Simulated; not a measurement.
The numbers below are computed, except where a source is named.
Exchange energies: the exact (Fock) value of the Kohn-Sham orbitals and density-functional approximations, in hartree. Species: Ge4+ [Ar] 3d10; Fr [Rn] 7s1. Code: a radial shooting solver on a logarithmic mesh with Libxc functionals. Model: non-relativistic Kohn-Sham, PBE, spin-polarised, spherical densities, point nucleus. Every spin shell is full or empty, so the densities are truly spherical. Functionals are evaluated on that one density, not self-consistently.

| functional | Ge4+ | Fr |
|---|---|---|
| exact | -76.3357 | -394.333 |
| LDA | -71.909 | -379.72 |
| RPBE | -76.294 | -393.27 |
| PW91 | -76.388 | -394.34 |
| OPTX | -77.017 | -401.98 |
| WC | -75.588 | -391.81 |
| AM05 | -72.325 | -380.43 |
| SOGGA | -74.349 | -387.29 |
| TPSS | -76.358 | -392.41 |
| revTPSS | -75.807 | -390.64 |
| SCAN | -76.547 | -394.37 |
| r2SCAN | -76.361 | -393.43 |
| TASK | -74.489 | -387.26 |

Time and hardware: of two timed runs behind this, the shorter needed 0.24 s of wall time and the longer 0.46 s, on one thread (processor not recorded).
